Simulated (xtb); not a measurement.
OZr, charge +2, singlet, geometry from GFN2-xTB of the parent state (such geometries of metal compounds can be far from the true shape) (a state made from the parent by changing its charge).

xtb was given this input:
```
$ xtb mol.xyz --gfn 1 --chrg 2 --uhf 0 --json

# file mol.xyz
2

Zr    -0.00000000    -0.00000000    -0.29196683
O      0.00000000     0.00000000     1.45983413
```

**Question.** What does this run give for the HOMO-LUMO gap, total energy, partial charges in atom order?

**Answer.** 
| Property | Result |
|---|---|
| HOMO-LUMO gap | 2.62 eV |
| total energy | -4.7772 Eh |
| partial charges in atom order | Zr1 2.26, O2 -0.26 |
